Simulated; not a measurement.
All-electron atom: Mc I in [Rn] 5f12 6d10 7s2 7p5 (a chosen configuration; the ground configuration is not known).

Calculated with a radial shooting solver on a logarithmic mesh with Libxc functionals: scalar-relativistic Kohn-Sham, PBEsol, spin-polarised, spherical densities, finite nucleus; open shells are filled with parallel spins first (spin-orbit coupling, left out, can overturn this in heavy ions); Fermi nuclear charge, rms radius 6.1 fm (estimated from 0.836 A^(1/3) + 0.57 fm).

Energy parts (Ry):
| part | energy |
|---|---|
| total | -100813.4178 |
| kinetic | 136793.0475 |
| electron-nucleus | -271484.8237 |
| Hartree | 35290.0479 |
| exchange-correlation | -1411.6895 |

Orbitals (lengths in bohr, moments of r in powers of bohr; <r^-3> diverges for s and p1/2):
| orbital | occ. | eigenvalue (Ry) | <r^-3> |
|---|---|---|---|
| 1s up | 1 | -15200.80 | - |
| 1s down | 1 | -15200.80 | - |
| 2s up | 1 | -3139.218 | - |
| 2s down | 1 | -3139.216 | - |
| 2p up | 3 | -2311.244 | 132300 |
| 2p down | 3 | -2311.240 | 132300 |
| 3s up | 1 | -849.0994 | - |
| 3s down | 1 | -849.0545 | - |
| 3p up | 3 | -629.1136 | 35250 |
| 3p down | 3 | -629.0622 | 35250 |
| 3d up | 5 | -503.0325 | 2962 |
| 3d down | 5 | -502.9897 | 2963 |
| 4s up | 1 | -247.8058 | - |
| 4s down | 1 | -247.7730 | - |
| 4p up | 3 | -176.6955 | 10360 |
| 4p down | 3 | -176.6682 | 10360 |
| 4d up | 5 | -128.8021 | 824.6 |
| 4d down | 5 | -128.7712 | 824.6 |
| 4f up | 7 | -85.38852 | 193.7 |
| 4f down | 7 | -85.34291 | 193.7 |
| 5s up | 1 | -67.90396 | - |
| 5s down | 1 | -67.78918 | - |
| 5p up | 3 | -43.96122 | 3050 |
| 5p down | 3 | -43.82227 | 3054 |
| 5d up | 5 | -26.22050 | 218.3 |
| 5d down | 5 | -26.07645 | 218.4 |
| 5f up | 7 | -10.05464 | 39.89 |
| 5f down | 5 | -9.91768 | 39.82 |
| 6s up | 1 | -14.38777 | - |
| 6s down | 1 | -14.29383 | - |
| 6p up | 3 | -7.39176 | 708.0 |
| 6p down | 3 | -7.33661 | 702.3 |
| 6d up | 5 | -2.30591 | 35.82 |
| 6d down | 5 | -2.27410 | 35.62 |
| 7s up | 1 | -1.73679 | - |
| 7s down | 1 | -1.70033 | - |
| 7p up | 3 | -0.47217 | 74.19 |
| 7p down | 2 | -0.43005 | 73.47 |

The highest occupied level is 7p down at -5.851 eV. The density falls to 0.001 e/bohr^3 at r = 4.87 bohr. Summed over all electrons, <r^2> = 99.46 bohr^2, which gives a Langevin (diamagnetic) susceptibility term of -78.8 x 10^-6 cm^3/mol. The spin density at the nucleus is -51.2 e/bohr^3 (1s -2.2, 2s -9.8, 3s -60.3, 4s 52.8, 5s -127.9, 6s 132.1, 7s -35.9). The electron density at the nucleus is 5.376e+07 e/bohr^3 (large components only). Spin moment in Bohr magnetons: 3.

The calculation behind this took 0.48 s (wall time) on one thread (processor not recorded).
